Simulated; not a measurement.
# Nudged elastic band run: Cl$_{2}$FH$_{5}$OSi

Input:

```yaml
crystal:
  periodic: [false, false, false]
  atoms:
    - { symbol: Si, position_ang: [-0.109616, -0.905496, -0.949271] }
    - { symbol: H, position_ang: [0.98411, -1.144264, 0.044997] }
    - { symbol: Cl, position_ang: [-0.812624, -2.860749, -1.198585] }
    - { symbol: Cl, position_ang: [-1.808764, -0.064229, 0.014132] }
    - { symbol: H, position_ang: [0.072245, -0.486734, -2.366282] }
    - { symbol: H, position_ang: [0.732938, 0.755525, 2.082612] }
    - { symbol: O, position_ang: [0.254068, 1.402214, 1.524556] }
    - { symbol: H, position_ang: [0.631007, 1.286441, 0.245781] }
    - { symbol: F, position_ang: [0.706899, 1.017815, -0.762996] }
    - { symbol: H, position_ang: [-0.650262, 0.999477, 1.364958] }
basis:
  gaussian: { orbitals: def2-SVP }
hamiltonian:
  xc: lda
neb:
  order_check: false
  images: 7
  f_tol: 0.05
  max_iterations: 60
  final_atoms:
    - { symbol: Si, position_ang: [-0.89136883, -0.47419684, -1.14486753] }
    - { symbol: H, position_ang: [0.16905186, 0.46599003, 2.31362397] }
    - { symbol: Cl, position_ang: [0.27170092, -2.14714269, -1.21119617] }
    - { symbol: Cl, position_ang: [-2.60611875, -0.89703836, -0.11776246] }
    - { symbol: H, position_ang: [-1.18281675, 0.00845896, -2.51996267] }
    - { symbol: H, position_ang: [1.4616074, 0.65324342, -0.06833192] }
    - { symbol: O, position_ang: [-0.10283877, 0.74160991, -0.32870152] }
    - { symbol: H, position_ang: [0.85812253, 0.43755051, 1.91780262] }
    - { symbol: F, position_ang: [2.22310501, 0.49506333, 0.49969189] }
    - { symbol: H, position_ang: [-0.20044361, 0.71646172, 0.65960577] }
  initial_path:
    images:
      - { positions_ang: [[-0.109616, -0.905496, -0.949271], [0.98411, -1.144264, 0.044997], [-0.812624, -2.860749, -1.198585], [-1.808764, -0.064229, 0.014132], [0.072245, -0.486734, -2.366282], [0.732938, 0.755525, 2.082612], [0.254068, 1.402214, 1.524556], [0.631007, 1.286441, 0.245781], [0.706899, 1.017815, -0.762996], [-0.650262, 0.999477, 1.364958]] }
      - { positions_ang: [[-0.23646194, -0.8294182, -0.89772686], [0.86141033, -1.10784937, 0.21232289], [-0.49160104, -2.63743215, -1.34108042], [-1.90415738, -0.30823373, 0.12717888], [-0.27120176, -0.34909817, -2.23944362], [0.78755823, 0.86262428, 1.73254261], [0.22476448, 1.36881673, 1.07062717], [0.74195499, 0.85794397, 0.49939153], [0.91493152, 0.92383669, -0.17707825], [-0.62719641, 1.21880996, 1.01316806]] }
      - { positions_ang: [[-0.36330789, -0.7533404, -0.84618272], [0.73871065, -1.07143473, 0.37964879], [-0.17057808, -2.4141153, -1.48357585], [-1.99955077, -0.55223846, 0.24022576], [-0.61464853, -0.21146234, -2.11260524], [0.84217845, 0.96972355, 1.38247322], [0.19546095, 1.33541946, 0.61669835], [0.85290298, 0.42944693, 0.75300206], [1.12296405, 0.82985838, 0.4088395], [-0.60413082, 1.43814292, 0.66137812]] }
      - { positions_ang: [[-0.49015383, -0.6772626, -0.79463858], [0.61601098, -1.0350201, 0.54697468], [0.15044489, -2.19079845, -1.62607127], [-2.09494415, -0.79624319, 0.35327264], [-0.95809529, -0.07382652, -1.98576686], [0.89679868, 1.07682283, 1.03240383], [0.16615743, 1.30202219, 0.16276952], [0.96385097, 0.0009499, 1.00661259], [1.33099657, 0.73588007, 0.99475725], [-0.58106523, 1.65747587, 0.30958819]] }
      - { positions_ang: [[-0.61699978, -0.6011848, -0.74309444], [0.49331131, -0.99860547, 0.71430058], [0.47146785, -1.96748159, -1.76856669], [-2.19033753, -1.04024792, 0.46631952], [-1.30154206, 0.06380931, -1.85892848], [0.9514189, 1.18392211, 0.68233444], [0.13685391, 1.26862492, -0.2911593], [1.07479896, -0.42754714, 1.26022312], [1.53902909, 0.64190176, 1.580675], [-0.55799964, 1.87680883, -0.04220175]] }
      - { positions_ang: [[-0.68559204, -0.56943781, -0.84353771], [0.41224645, -0.63245659, 1.11413143], [0.42152612, -2.01239687, -1.62922406], [-2.29428284, -1.00444553, 0.32029903], [-1.27186073, 0.04997172, -2.02418703], [1.07896603, 1.05125244, 0.49466785], [0.07693074, 1.13687117, -0.30054486], [1.02062985, -0.21127272, 1.424618], [1.71004807, 0.60519215, 1.31042922], [-0.46861064, 1.58672205, 0.13325013]] }
      - { positions_ang: [[-0.75418431, -0.53769082, -0.94398099], [0.33118158, -0.26630772, 1.51396228], [0.37158438, -2.05731214, -1.48988143], [-2.39822814, -0.96864314, 0.17427853], [-1.2421794, 0.03613413, -2.18944557], [1.20651315, 0.91858277, 0.30700126], [0.01700757, 1.00511742, -0.30993041], [0.96646074, 0.00500169, 1.58901287], [1.88106705, 0.56848255, 1.04018344], [-0.37922163, 1.29663528, 0.30870201]] }
      - { positions_ang: [[-0.82277657, -0.50594383, -1.04442426], [0.25011672, 0.09984115, 1.91379313], [0.32164265, -2.10222741, -1.3505388], [-2.50217345, -0.93284075, 0.02825803], [-1.21249807, 0.02229655, -2.35470412], [1.33406027, 0.7859131, 0.11933467], [-0.0429156, 0.87336366, -0.31931596], [0.91229164, 0.2212761, 1.75340775], [2.05208603, 0.53177294, 0.76993767], [-0.28983262, 1.0065485, 0.48415389]] }
      - { positions_ang: [[-0.89136883, -0.47419684, -1.14486753], [0.16905186, 0.46599003, 2.31362397], [0.27170092, -2.14714269, -1.21119617], [-2.60611875, -0.89703836, -0.11776246], [-1.18281675, 0.00845896, -2.51996267], [1.4616074, 0.65324342, -0.06833192], [-0.10283877, 0.74160991, -0.32870152], [0.85812253, 0.43755051, 1.91780262], [2.22310501, 0.49506333, 0.49969189], [-0.20044361, 0.71646172, 0.65960577]] }
```

Run as:

```bash
$ dft run input.yaml --threads 2 --pin off --max-ram 3072MiB --backend cpu --events-out ev --progress --plain --runs-dir out
```

Output, in part (warnings, iteration lines):

```
NEB end point (image 0): max|allowed force component| = 2.050e-2 eV/Å (the criterion of neb.relax_end_points is 1.000e-2)
NEB end point (image 8): max|allowed force component| = 3.180e-2 eV/Å (the criterion of neb.relax_end_points is 1.000e-2)
NEB iter   1: max|band force component| = 1.031e2 eV/Å  barrier→ = 42.3699 eV  barrier← = 42.5545 eV  Δτ_max = 0.2000 Å  (271 SCF iters)
NEB iter   2: max|band force component| = 3.735e1 eV/Å  barrier→ = 20.4906 eV  barrier← = 20.6752 eV  Δτ_max = 0.2000 Å  (247 SCF iters)
NEB iter   3: max|band force component| = 2.414e1 eV/Å  barrier→ = 10.8791 eV  barrier← = 11.0637 eV  Δτ_max = 0.2000 Å  (228 SCF iters)
NEB iter   4: max|band force component| = 1.043e1 eV/Å  barrier→ = 5.5369 eV  barrier← = 5.7215 eV  Δτ_max = 0.1993 Å  (215 SCF iters)
NEB iter   5: max|band force component| = 4.844e0 eV/Å  barrier→ = 3.1007 eV  barrier← = 3.2854 eV  Δτ_max = 0.1994 Å  (214 SCF iters)
NEB iter   6: max|band force component| = 6.492e0 eV/Å  barrier→ = 2.4961 eV  barrier← = 2.6807 eV  Δτ_max = 0.1005 Å  (214 SCF iters)
NEB iter   7: max|band force component| = 3.710e0 eV/Å  barrier→ = 2.0716 eV  barrier← = 2.2562 eV  Δτ_max = 0.1014 Å  (197 SCF iters)
NEB iter   8: max|band force component| = 3.317e0 eV/Å  barrier→ = 1.7894 eV  barrier← = 1.9740 eV  Δτ_max = 0.1009 Å  (201 SCF iters)
NEB iter   9: max|band force component| = 1.661e0 eV/Å  barrier→ = 1.5731 eV  barrier← = 1.7577 eV  Δτ_max = 0.1003 Å  (196 SCF iters)
NEB iter  10: max|band force component| = 1.973e0 eV/Å  barrier→ = 1.4622 eV  barrier← = 1.6468 eV  Δτ_max = 0.0501 Å  (200 SCF iters)
NEB iter  11: max|band force component| = 6.993e-1 eV/Å  barrier→ = 1.3201 eV  barrier← = 1.5048 eV  Δτ_max = 0.1017 Å  (193 SCF iters)
NEB iter  12: max|band force component| = 1.262e0 eV/Å  barrier→ = 1.1890 eV  barrier← = 1.3736 eV  Δτ_max = 0.0499 Å  (200 SCF iters)
NEB iter  13: max|band force component| = 5.111e-1 eV/Å  barrier→ = 1.1426 eV  barrier← = 1.3272 eV  Δτ_max = 0.0992 Å  (194 SCF iters)
NEB iter  14: max|band force component| = 5.911e-1 eV/Å  barrier→ = 1.1198 eV  barrier← = 1.3045 eV  Δτ_max = 0.0503 Å  (195 SCF iters)
NEB iter  15: max|band force component| = 2.922e-1 eV/Å  barrier→ = 1.1112 eV  barrier← = 1.2958 eV  CI = image 2  Δτ_max = 0.1030 Å  (192 SCF iters)
NEB iter  16: max|band force component| = 3.405e-1 eV/Å  barrier→ = 1.0323 eV  barrier← = 1.2169 eV  CI = image 2  Δτ_max = 0.1008 Å  (187 SCF iters)
NEB iter  17: max|band force component| = 6.513e-1 eV/Å  barrier→ = 0.9638 eV  barrier← = 1.1484 eV  CI = image 2  Δτ_max = 0.0500 Å  (189 SCF iters)
NEB iter  18: max|band force component| = 3.588e-1 eV/Å  barrier→ = 0.9329 eV  barrier← = 1.1175 eV  CI = image 2  Δτ_max = 0.1001 Å  (193 SCF iters)
NEB iter  19: max|band force component| = 3.408e-1 eV/Å  barrier→ = 0.8722 eV  barrier← = 1.0568 eV  CI = image 2  Δτ_max = 0.0996 Å  (195 SCF iters)
NEB iter  20: max|band force component| = 4.218e-1 eV/Å  barrier→ = 0.8128 eV  barrier← = 0.9974 eV  CI = image 2  Δτ_max = 0.0500 Å  (192 SCF iters)
NEB iter  21: max|band force component| = 2.780e-1 eV/Å  barrier→ = 0.7847 eV  barrier← = 0.9693 eV  CI = image 2  Δτ_max = 0.0999 Å  (194 SCF iters)
NEB iter  22: max|band force component| = 3.116e-1 eV/Å  barrier→ = 0.7345 eV  barrier← = 0.9191 eV  CI = image 2  Δτ_max = 0.0998 Å  (194 SCF iters)
NEB iter  23: max|band force component| = 2.810e-1 eV/Å  barrier→ = 0.6964 eV  barrier← = 0.8810 eV  CI = image 2  Δτ_max = 0.1007 Å  (188 SCF iters)
NEB iter  24: max|band force component| = 2.738e-1 eV/Å  barrier→ = 0.6703 eV  barrier← = 0.8549 eV  CI = image 2  Δτ_max = 0.0998 Å  (188 SCF iters)
NEB iter  25: max|band force component| = 2.743e-1 eV/Å  barrier→ = 0.6523 eV  barrier← = 0.8369 eV  CI = image 2  Δτ_max = 0.1010 Å  (184 SCF iters)
NEB iter  26: max|band force component| = 1.990e-1 eV/Å  barrier→ = 0.6359 eV  barrier← = 0.8205 eV  CI = image 2  Δτ_max = 0.2000 Å  (188 SCF iters)
NEB iter  27: max|band force component| = 1.811e0 eV/Å  barrier→ = 0.6300 eV  barrier← = 0.8146 eV  CI = image 4  Δτ_max = 0.1016 Å  (197 SCF iters)
NEB iter  28: max|band force component| = 1.764e0 eV/Å  barrier→ = 0.6559 eV  barrier← = 0.8405 eV  CI = image 4  Δτ_max = 0.2000 Å  (188 SCF iters)
NEB iter  29: max|band force component| = 9.872e-1 eV/Å  barrier→ = 0.6948 eV  barrier← = 0.8794 eV  CI = image 2  Δτ_max = 0.2000 Å  (202 SCF iters)
NEB iter  30: max|band force component| = 3.759e-1 eV/Å  barrier→ = 0.6277 eV  barrier← = 0.8124 eV  CI = image 2  Δτ_max = 0.2000 Å  (196 SCF iters)
NEB iter  31: max|band force component| = 1.964e0 eV/Å  barrier→ = 0.6367 eV  barrier← = 0.8213 eV  CI = image 4  Δτ_max = 0.2000 Å  (188 SCF iters)
NEB iter  32: max|band force component| = 8.985e-1 eV/Å  barrier→ = 0.6730 eV  barrier← = 0.8576 eV  CI = image 2  Δτ_max = 0.1817 Å  (187 SCF iters)
NEB iter  33: max|band force component| = 1.928e0 eV/Å  barrier→ = 0.6258 eV  barrier← = 0.8105 eV  CI = image 4  Δτ_max = 0.1576 Å  (184 SCF iters)
NEB iter  34: max|band force component| = 4.589e-1 eV/Å  barrier→ = 0.6758 eV  barrier← = 0.8604 eV  CI = image 2  Δτ_max = 0.1924 Å  (185 SCF iters)
NEB iter  35: max|band force component| = 2.052e0 eV/Å  barrier→ = 0.6215 eV  barrier← = 0.8061 eV  CI = image 4  Δτ_max = 0.1879 Å  (181 SCF iters)
NEB iter  36: max|band force component| = 7.684e-1 eV/Å  barrier→ = 0.7186 eV  barrier← = 0.9032 eV  CI = image 2  Δτ_max = 0.1886 Å  (185 SCF iters)
NEB iter  37: max|band force component| = 2.071e0 eV/Å  barrier→ = 0.6214 eV  barrier← = 0.8061 eV  CI = image 4  Δτ_max = 0.1952 Å  (180 SCF iters)
NEB iter  38: max|band force component| = 9.688e-1 eV/Å  barrier→ = 0.7131 eV  barrier← = 0.8977 eV  CI = image 2  Δτ_max = 0.2000 Å  (189 SCF iters)
NEB iter  39: max|band force component| = 3.982e-1 eV/Å  barrier→ = 0.6244 eV  barrier← = 0.8090 eV  CI = image 2  Δτ_max = 0.1959 Å  (187 SCF iters)
NEB iter  40: max|band force component| = 2.260e0 eV/Å  barrier→ = 0.6597 eV  barrier← = 0.8444 eV  CI = image 4  Δτ_max = 0.1499 Å  (201 SCF iters)
NEB iter  41: max|band force component| = 2.039e0 eV/Å  barrier→ = 0.6657 eV  barrier← = 0.8504 eV  CI = image 4  Δτ_max = 0.1582 Å  (193 SCF iters)
NEB iter  42: max|band force component| = 8.547e-1 eV/Å  barrier→ = 0.7567 eV  barrier← = 0.9413 eV  CI = image 2  Δτ_max = 0.2000 Å  (189 SCF iters)
NEB iter  43: max|band force component| = 2.262e0 eV/Å  barrier→ = 0.6327 eV  barrier← = 0.8173 eV  CI = image 4  Δτ_max = 0.1925 Å  (202 SCF iters)
NEB iter  44: max|band force component| = 9.030e-1 eV/Å  barrier→ = 0.7378 eV  barrier← = 0.9224 eV  CI = image 2  Δτ_max = 0.1900 Å  (186 SCF iters)
NEB iter  45: max|band force component| = 2.186e0 eV/Å  barrier→ = 0.6183 eV  barrier← = 0.8029 eV  CI = image 4  Δτ_max = 0.1926 Å  (194 SCF iters)
NEB iter  46: max|band force component| = 9.025e-1 eV/Å  barrier→ = 0.7143 eV  barrier← = 0.8989 eV  CI = image 2  Δτ_max = 0.2000 Å  (184 SCF iters)
NEB iter  47: max|band force component| = 3.697e-1 eV/Å  barrier→ = 0.6172 eV  barrier← = 0.8019 eV  CI = image 2  Δτ_max = 0.1945 Å  (197 SCF iters)
NEB iter  48: max|band force component| = 2.502e0 eV/Å  barrier→ = 0.6271 eV  barrier← = 0.8117 eV  CI = image 4  Δτ_max = 0.1792 Å  (192 SCF iters)
NEB iter  49: max|band force component| = 7.635e-1 eV/Å  barrier→ = 0.7102 eV  barrier← = 0.8948 eV  CI = image 2  Δτ_max = 0.1842 Å  (196 SCF iters)
NEB iter  50: max|band force component| = 2.574e0 eV/Å  barrier→ = 0.6258 eV  barrier← = 0.8105 eV  CI = image 4  Δτ_max = 0.1456 Å  (195 SCF iters)
NEB iter  51: max|band force component| = 7.608e-1 eV/Å  barrier→ = 0.6908 eV  barrier← = 0.8754 eV  CI = image 2  Δτ_max = 0.1899 Å  (193 SCF iters)
NEB iter  52: max|band force component| = 2.281e0 eV/Å  barrier→ = 0.6343 eV  barrier← = 0.8189 eV  CI = image 4  Δτ_max = 0.1961 Å  (192 SCF iters)
NEB iter  53: max|band force component| = 9.262e-1 eV/Å  barrier→ = 0.7199 eV  barrier← = 0.9045 eV  CI = image 2  Δτ_max = 0.1736 Å  (189 SCF iters)
NEB iter  54: max|band force component| = 2.388e0 eV/Å  barrier→ = 0.6107 eV  barrier← = 0.7953 eV  CI = image 4  Δτ_max = 0.1912 Å  (192 SCF iters)
NEB iter  55: max|band force component| = 8.469e-1 eV/Å  barrier→ = 0.7324 eV  barrier← = 0.9170 eV  CI = image 2  Δτ_max = 0.2000 Å  (190 SCF iters)
NEB iter  56: max|band force component| = 2.466e0 eV/Å  barrier→ = 0.6095 eV  barrier← = 0.7941 eV  CI = image 4  Δτ_max = 0.2000 Å  (183 SCF iters)
NEB iter  57: max|band force component| = 9.348e-1 eV/Å  barrier→ = 0.7004 eV  barrier← = 0.8851 eV  CI = image 2  Δτ_max = 0.2000 Å  (176 SCF iters)
NEB iter  58: max|band force component| = 4.074e-1 eV/Å  barrier→ = 0.6221 eV  barrier← = 0.8067 eV  CI = image 2  Δτ_max = 0.1996 Å  (177 SCF iters)
NEB iter  59: max|band force component| = 2.793e0 eV/Å  barrier→ = 0.6511 eV  barrier← = 0.8357 eV  CI = image 4  Δτ_max = 0.1829 Å  (180 SCF iters)
NEB iter  60: max|band force component| = 7.721e-1 eV/Å  barrier→ = 0.7399 eV  barrier← = 0.9245 eV  CI = image 2  Δτ_max = 0.1892 Å  (196 SCF iters)
Error: NEB band did not converge after 60 iterations: max|band force component| = 7.72e-1 eV/Å (threshold 5.0e-2); raise `neb.max_iterations` in a new run, which can start from the last band evaluated (`neb.initial_path`, with `crystal.atoms` and `neb.final_atoms` set to its first and last images), …
```

It did not converge within its limit. The band didn't meet its force threshold, so its energies are provisional: the largest band force was still 0.77 eV/Å, and over the last iterations the top moved between 0.62 and 0.74 eV. Neighbouring images lie up to 2.8 Å apart, so the band is torn or far too coarse. The orbitals stay closed-shell, which can raise the energy where a bond breaks towards radicals; this wasn't checked here.

Final band (atoms are numbered from 1 in the order of the input):

| image | path coordinate (Å) | energy (kJ/mol) | Si1–H2 (Å) | H6–O7 (Å) | Si1–O7 (Å) |
| --- | --- | --- | --- | --- | --- |
| 0 | 0.00 | 0.0 | 1.50 | 0.98 | 3.40 |
| 1 | 2.84 | 2.6 | 1.49 | 0.98 | 3.61 |
| 2 | 5.68 | 71.4 | 1.49 | 0.99 | 2.66 |
| 3 | 7.40 | 36.1 | 1.53 | 1.01 | 2.13 |
| 4 | 9.12 | 61.5 | 1.54 | 1.04 | 1.93 |
| 5 | 10.89 | -2.8 | 2.98 | 1.57 | 1.67 |
| 6 | 12.65 | -3.4 | 3.29 | 1.58 | 1.67 |
| 7 | 14.41 | -9.6 | 3.26 | 1.60 | 1.67 |
| 8 | 16.17 | -17.8 | 3.74 | 1.59 | 1.66 |

Time of the run: 6.3 min on 2 threads of Intel(R) Xeon(R) 6975P-C (Granite Rapids) (shared host), peak memory 0.18 GiB.
